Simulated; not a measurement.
Values are calculated unless marked as measured or tabulated.
Task: The table gives one normalised radial function P(r) = r R(r) of Pa29+ in [Kr] 4d10 4f14 5s2 (r in bohr). Code: a radial shooting solver on a logarithmic mesh with Libxc functionals. Model: scalar-relativistic Kohn-Sham, LB94 model potential, spin-polarised, spherical densities, finite nucleus; Fermi nuclear charge, rms radius 5.6995 fm.

r,P
0.001362,0.0000
0.001547,0.0000
0.001773,0.0000
0.002015,0.0000
0.00229,0.0000
0.002603,0.0000
0.002958,0.0000
0.003362,0.0000
0.003852,0.0000
0.004378,0.0000
0.004976,0.0000
0.005656,0.0000
0.006428,0.0001
0.007306,0.0001
0.00837,0.0002
0.009513,0.0003
0.01081,0.0005
0.01229,0.0008
0.01397,0.0012
0.016,0.0020
0.01819,0.0031
0.02067,0.0048
0.02349,0.0075
0.0267,0.0116
0.03035,0.0177
0.03477,0.0275
0.03951,0.0413
0.04491,0.0613
0.05104,0.0897
0.05801,0.1295
0.06593,0.1841
0.07554,0.2624
0.08585,0.3592
0.09758,0.4815
0.1109,0.6307
0.126,0.8053
0.1444,1.0126
0.1641,1.2171
0.1865,1.4144
0.212,1.5852
0.241,1.7096
0.2739,1.7703
0.3138,1.7521
0.3566,1.6541
0.4053,1.4849
0.4606,1.2609
0.5236,1.0058
0.595,0.7472
0.6817,0.4981
0.7748,0.3085
0.8806,0.1713
1.001,0.0838
1.138,0.0355
1.293,0.0127
1.481,0.0035
1.684,0.0008
1.913,0.0002

Which n and l does it have? It may be an empty orbital.

Result: n = 4, l = 3: the number of nodes gives n - l - 1 = 0, the rise at small r (about r^(l+1), flatter next to the nucleus through relativity) gives l, and the extent must fit the shell. The curve is that of 4f. 4f: eigenvalue -1132.9 eV, 0 radial nodes, <r> = 0.349 bohr, 90 % of the charge inside 0.536 bohr.

Run time: the calculation behind this took 0.25 s on one thread (processor not recorded).
